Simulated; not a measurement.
Species: the seaborgium ion Sg8+. Configuration: [Rn] 5f11.75 7s0.25 (fractional occupations, a model configuration). Calculated with a radial shooting solver on a logarithmic mesh with Libxc functionals: scalar-relativistic Kohn-Sham, LDA (Slater exchange, Perdew-Zunger correlation), spin-polarised, spherical densities, finite nucleus; open shells are filled with parallel spins first (spin-orbit coupling, left out, can overturn this in heavy ions); Fermi nuclear charge, rms radius 5.97 fm (estimated from 0.836 A^(1/3) + 0.57 fm).

Normalised radial functions P(r) = r R(r), r in bohr:

```
   r/bohr * 6s up, o 5f up, + 6p up (the largest magnitude, 1.22, reaches the edge; | marks zero, & curves that meet)
0.0004736                             & *
0.0006419                             & *
 0.000863                             &  *
  0.00117                             &  *
 0.001585                             &  *
 0.002131                             &   *
 0.002888                             o+  *
 0.003914                             o+  *
 0.005263                             o+  *
 0.007132                             o +*
 0.009666                             o* +
    0.013                            *o   +
  0.01761                          *  o    +
  0.02368                        *    o    +
  0.03209                        *    o   +
  0.04349                           * |o+
  0.05848                          +  |  &
  0.07925                       +     |    o  *
   0.1074                       +     |    *   o
   0.1444                         *   |+            o
   0.1957                  *          |        +     o
   0.2652                          *  |     +  o
   0.3566                       + o   |           *
   0.4833          o     +            |           *
    0.655  o                 *      + |
   0.8806    *o                       |                +
    1.193      *       o              |                       +
    1.617                  *    o     |                +
    2.175                          *o |     +
    2.947                             &+
    3.994                             &
     5.37                             &
```

6s up: eigenvalue -203.49 eV, 5 radial nodes at r = 0.0116, 0.0497, 0.129, 0.280, 0.587 bohr, <r> = 1.04 bohr, 90 % of the charge inside 1.46 bohr. 5f up: eigenvalue -147.17 eV, 1 radial node at r = 0.331 bohr, <r> = 0.812 bohr, 90 % of the charge inside 1.23 bohr. 6p up: eigenvalue -147.07 eV, 4 radial nodes at r = 0.0490, 0.139, 0.312, 0.676 bohr, <r> = 1.25 bohr, 90 % of the charge inside 1.76 bohr.

Time and hardware: the calculation behind this took 0.32 s of wall time on one thread (processor not recorded).
